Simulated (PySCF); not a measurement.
The same groups moved round the core (butadiene amino+boryl). Isolated molecules, 0 K electronic values unless said otherwise. One relaxed conformer stands for each flexible species; it need not be the lowest. Strings in code marks are SMILES.

Quantity: electronic energy of isomers of C4H8BN relative to `B/C=C(\N)C=C`, in kJ/mol.

Level 1: B3LYP-D3(BJ)/def2-TZVP // PBE0-D4/def2-TZVP (PySCF)
Level 2: PBE-D3(BJ)/def2-TZVP // PBE0-D4/def2-TZVP (PySCF)
Level 3: SVWN5/6-31G* // PBE0-D4/def2-TZVP (PySCF)
Level 4: HF/STO-3G // PBE0-D4/def2-TZVP (PySCF)

```
species         level 1  level 2  level 3  level 4
--------------  -------  -------  -------  -------
`B/C=C\C=C/N`     19.74    17.64      ___    20.45
`B/C(N)=C/C=C`    24.63    23.83    29.10      ___
`B/C=C/C=C/N`       ___    -0.19     3.80     5.91
`B/C=C/C(=C)N`    24.07    26.65    33.44    13.96
`B/C(C=C)=C\N`    11.48    10.24      ___     7.00
```

**Question.** Fill in the missing entries.

**Answer.** 
- `B/C=C\C=C/N`, level 3: 21.55
- `B/C(N)=C/C=C`, level 4: 18.62
- `B/C=C/C=C/N`, level 1: 2.26
- `B/C(C=C)=C\N`, level 3: 7.21
